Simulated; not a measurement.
All-electron atom: Ra59+ in [Ar] 3d10 4s1.

Calculated with a radial shooting solver on a logarithmic mesh with Libxc functionals: scalar-relativistic Kohn-Sham, LDA (Slater exchange, VWN5 correlation), spin-polarised, spherical densities, finite nucleus; open shells are filled with parallel spins first (spin-orbit coupling, left out, can overturn this in heavy ions); Fermi nuclear charge, rms radius 5.7211 fm.

Energy parts (eV):
| part | energy |
|---|---|
| total | -599665.07 |
| kinetic | 702926.15 |
| electron-nucleus | -1390726.41 |
| Hartree | 95920.06 |
| exchange-correlation | -7784.87 |

Orbitals (lengths in bohr, moments of r in powers of bohr; r(max) is where P^2 peaks; r(90%) holds 90 % of the orbital's charge):
orbital  occ.  eigenvalue (eV)       <r^4>    r(max)  r(90%)      <r>
1s up       1        -107621.0   2.478e-07  0.008792  0.0269  0.01457
1s down     1        -107619.0   2.478e-07  0.008792  0.0269  0.01457
2s up       1        -22629.20  0.00003430   0.05163  0.0952  0.06111
2s down     1        -22628.01  0.00003430   0.05164  0.0952  0.06111
2p up       3        -19642.54  0.00002978   0.04357  0.0919  0.05624
2p down     3        -19641.42  0.00002978   0.04357  0.0919  0.05624
3s up       1        -8058.519    0.001121    0.1445   0.227   0.1550
3s down     1        -8056.638    0.001119    0.1445   0.227   0.1549
3p up       3        -7209.578    0.001255    0.1455   0.234   0.1570
3p down     3        -7207.541    0.001252    0.1455   0.234   0.1570
3d up       5        -6457.987   0.0009197    0.1180   0.218   0.1416
3d down     5        -6456.217   0.0009171    0.1180   0.218   0.1415
4s up       1        -4025.440     0.01485    0.3020   0.429   0.3036
4s down     0        -4013.155     0.01482    0.3016   0.429   0.3033

The highest occupied level is 4s up at -4025.4 eV. Spin moment in Bohr magnetons: 1. Summed over all electrons, <r^2> = 0.5953 bohr^2, which gives a Langevin (diamagnetic) susceptibility term of -0.471 x 10^-6 cm^3/mol. The electron density at the nucleus is 4.815e+06 e/bohr^3 (large components only). For comparison, the ionisation energy in NIST's Atomic Spectra Database is 4040 eV (semi-empirical). In exact Kohn-Sham theory the highest level is minus the ionisation energy, but local and semilocal functionals leave it too shallow, through self-interaction and a potential that decays too fast; potentials with the right tail come closer. The spin density at the nucleus is 25521 e/bohr^3 (1s 73, 2s 17, 3s -27, 4s 25457). The density falls to 0.001 e/bohr^3 at r = 0.71 bohr.

Cost: the calculation behind this took 0.15 s of wall time on one thread (processor not recorded).
